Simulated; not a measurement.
Pulling on the Ge1–Br2 bond in BrGeH3 (SMILES [GeH3][Br]) (multiplicity 1 held, fragments rigid). Energies count from the point at 2.332 Å.
Geometry at that point (charge 0, multiplicity 1):
```xyz
5

Ge    -1.146     0.047     0.005
Br     1.184    -0.048    -0.005
H     -1.540     1.484    -0.354
H     -1.607    -0.332     1.416
H     -1.642    -0.956    -1.043
```

Restricted levels (R-, RO-) in cc, def2 and unpolarised 6-31G sets keep to the state of the molecule at rest. Active spaces are followed from a long bond inwards. Curves can end on different states.

Correlated levels freeze the cores. Filled d and f shells under p-block atoms count as core.

The values were computed with an electronic-structure code (Gaussian basis) for Hartree–Fock, density functionals and correlated methods. Values without a source in brackets are computed.

R-PBE/cc-pVTZ gives 93.64 kcal/mol for the energy at R = 7.462 Å.

Task: Where do these levels fall relative to PBE: R-r2SCAN/cc-pVTZ, R-wB97X-V/cc-pVTZ, R-MP2/cc-pVTZ, R-CCSD(T)/cc-pVTZ, SC-NEVPT2 on CASSCF(6,4)/cc-pVTZ, FIC-MRCISD+Q on CASSCF(6,4)/cc-pVTZ.

Result: R-r2SCAN/cc-pVTZ 8.50; R-wB97X-V/cc-pVTZ 46.81; R-MP2/cc-pVTZ 15.47; R-CCSD(T)/cc-pVTZ -88.74; SC-NEVPT2 on CASSCF(6,4)/cc-pVTZ -10.78; FIC-MRCISD+Q on CASSCF(6,4)/cc-pVTZ -9.57 kcal/mol. 3 of 6 lie above PBE; the widest gap is to R-CCSD(T)/cc-pVTZ. At this distance the R-CCSD(T) curve has turned over and lies far too low, which is a failure of restricted coupled cluster on a broken bond and not the bond's true energy.

Doubts at one or more of the structures used: a restricted determinant that unrestricted orbitals would lower (R-PBE/cc-pVTZ, R-r2SCAN/cc-pVTZ, R-wB97X-V/cc-pVTZ, R-MP2/cc-pVTZ, R-CCSD(T)/cc-pVTZ); other coupled-cluster roots lie near (R-CCSD(T)/cc-pVTZ); T1 above 0.05 (R-CCSD(T)/cc-pVTZ); active orbitals that take no part (SC-NEVPT2 on CASSCF(6,4)/cc-pVTZ, FIC-MRCISD+Q on CASSCF(6,4)/cc-pVTZ).

The program is a code for electronic structure.
